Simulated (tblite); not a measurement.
Parent: `[CH3:1][O:2][C:3]1=[C:4]([CH3:5])[Si@@H:6]([F:7])[SiH2:8]1` with C1–O2–C3–C4 -179°, C4H9FOSi2.

Structures optimised with GFN2-xTB, isolated species. One conformer each, not checked by frequencies here.

```json
{"coordinate of the parent": "C1–O2", "value": "1.403 Å"}
{"coordinate of the parent": "O2–C3", "value": "1.359 Å"}
{"coordinate of the parent": "C3=C4", "value": "1.356 Å"}
{"coordinate of the parent": "C4–C5", "value": "1.491 Å"}
{"coordinate of the parent": "C4–Si6", "value": "1.891 Å"}
{"coordinate of the parent": "Si6–F7", "value": "1.627 Å"}
{"coordinate of the parent": "Si6–Si8", "value": "2.315 Å"}
{"coordinate of the parent": "C3–Si8", "value": "1.914 Å"}
{"coordinate of the parent": "C1–O2–C3", "value": "116.0°"}
{"coordinate of the parent": "O2–C3–C4", "value": "123.2°"}
{"coordinate of the parent": "O2–C3–Si8", "value": "131.4°"}
{"coordinate of the parent": "C4–C3–Si8", "value": "105.5°"}
{"coordinate of the parent": "C3–C4–C5", "value": "125.9°"}
{"coordinate of the parent": "C3–C4–Si6", "value": "103.7°"}
{"coordinate of the parent": "C5–C4–Si6", "value": "130.4°"}
{"coordinate of the parent": "C4–Si6–F7", "value": "113.5°"}
{"coordinate of the parent": "C4–Si6–Si8", "value": "76.5°"}
{"coordinate of the parent": "F7–Si6–Si8", "value": "116.9°"}
{"coordinate of the parent": "C3–Si8–Si6", "value": "74.3°"}
```

Q: How does the shared frame change in `[CH3:1][C:2]1=[C:3]([O:4][CH:5]=[O:6])[SiH2:7][Si@@H:8]1[F:9]` with C2–C3–O4–C5 180°, C3–O4–C5–O6 0°, C4H7FO2Si2? Atoms pair as C1 = C5, O2 = O4, C3 = C3, C4 = C2, C5 = C1, Si6 = Si8, F7 = F9, Si8 = Si7 (parent first).

A: 
```csv
parent,relative,value in the relative,change
C1–O2,C5–O4,1.307 Å,-0.096
O2–C3,O4–C3,1.393 Å,+0.034
C3=C4,C3=C2,1.341 Å,-0.015
C4–C5,C2–C1,1.486 Å,-0.005
C4–Si6,C2–Si8,1.919 Å,+0.028
Si6–F7,Si8–F9,1.629 Å,+0.002
Si6–Si8,Si8–Si7,2.346 Å,+0.031
C3–Si8,C3–Si7,1.902 Å,-0.012
C1–O2–C3,C5–O4–C3,114.7°,-1.3
O2–C3–C4,O4–C3–C2,125.4°,+2.2
O2–C3–Si8,O4–C3–Si7,125.4°,-6.0
C4–C3–Si8,C2–C3–Si7,109.2°,+3.7
C3–C4–C5,C3–C2–C1,127.4°,+1.5
C3–C4–Si6,C3–C2–Si8,101.4°,-2.3
C5–C4–Si6,C1–C2–Si8,131.2°,+0.8
C4–Si6–F7,C2–Si8–F9,108.9°,-4.6
C4–Si6–Si8,C2–Si8–Si7,76.5°,0.0
F7–Si6–Si8,F9–Si8–Si7,118.1°,+1.2
C3–Si8–Si6,C3–Si7–Si8,72.9°,-1.4
```

Of the parent's bonds, C1–O2 changes most (-0.096 Å). Bonds of the relative outside the shared frame: C5=O6 1.205 Å. Point group C1 → C1.

These are computed values.

Cost: of two timed runs behind this (GFN2-xTB geometry optimisation; inputs of 16 to 17 atoms), the shorter took 1 s of wall time and the longer 2.2 s, on one thread of Arm Neoverse N1. The hosts were shared, so the times are rough.
